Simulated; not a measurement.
Results at the PBE0-D4/def2-TZVP geometry: HOMO–LUMO gap (PBE0/def2-TZVPP) 5.30 eV; LUMO energy (PBE/def2-TZVPP) -2.10 eV; size of the dipole moment (B3LYP/def2-TZVPP) 0.41 D.

Task: Which molecule gave them?
A. `F[SiH]([SiH3])C[SiH3]`
B. `F[B]1[SiH2][GeH2]1`
C. `[ZnH][C]1=C[SiH2]1`
D. `O[SiH]1CO[AsH]1`

Result: C. The others give `F[SiH]([SiH3])C[SiH3]`: 7.69, -1.31, 1.14; `F[B]1[SiH2][GeH2]1`: 4.80, -2.85, 0.87; `O[SiH]1CO[AsH]1`: 6.12, -1.72, 3.11.

B3LYP here is the variant with VWN-RPA as its local correlation; programs differ in this.

Wall-clock times of runs on species here: PBE0-D4/def2-TZVP vibrational analysis (2 runs), 2.5 to 2.6 min each. They ran on 2 to 4 threads of Arm Neoverse V1 or Arm Neoverse V2. Shared hosts; development build.
